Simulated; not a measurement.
Results of a calculation; reference values are marked as such.
Initial-state core-level shifts of neutral curium when its valence configuration changes from [Rn] 5f7 6d1 7s2. Code: a radial shooting solver on a logarithmic mesh with Libxc functionals. Model: Dirac Kohn-Sham, PBE, spin-unpolarised, spherical densities, finite nucleus; open shells are shared between the two j in proportion to 2j + 1; Fermi nuclear charge, rms radius 5.8153 fm. Shifts are changes of the shell-averaged eigenvalues in eV (positive: less bound); the change of the density at the nucleus, which sets a Mossbauer isomer shift, is in e/bohr^3, on a base of 8.671e+06.

5f6 6d2 7s2: 2p -5.076; 4f -5.431; 6s -3.234; 6p -2.441; density at nucleus +193.1
5f6 6d1 7s2 7p1: 2p -7.816; 4f -8.147; 6s -5.993; 6p -5.054; density at nucleus +272.7
5f8 7s2: 2p +4.741; 4f +5.037; 6s +3.356; 6p +2.635; density at nucleus -175.2
5f7 6d1.5 7s1.5: 2p +0.381; 4f +0.373; 6s +0.416; 6p +0.376; density at nucleus -114.0
5f7 6d2 7s1: 2p +0.700; 4f +0.687; 6s +0.772; 6p +0.697; density at nucleus -221.8
5f7 6d1 7s1.5 7p0.5: 2p -0.768; 4f -0.766; 6s -0.779; 6p -0.772; density at nucleus -89.8
5f6.5 6d1.5 7s2: 2p -2.497; 4f -2.668; 6s -1.627; 6p -1.237; density at nucleus +94.7
5f7 6d1 7s1 7p1: 2p -1.497; 4f -1.492; 6s -1.519; 6p -1.502; density at nucleus -188.1
5f5.5 6d2 7s2 7p0.5: 2p -9.138; 4f -9.677; 6s -6.231; 6p -4.956; density at nucleus +335.7

Timing: 10 timed runs behind this needed 0.28 to 0.31 s of wall time each (median 0.29 s), on one thread (processor not recorded).
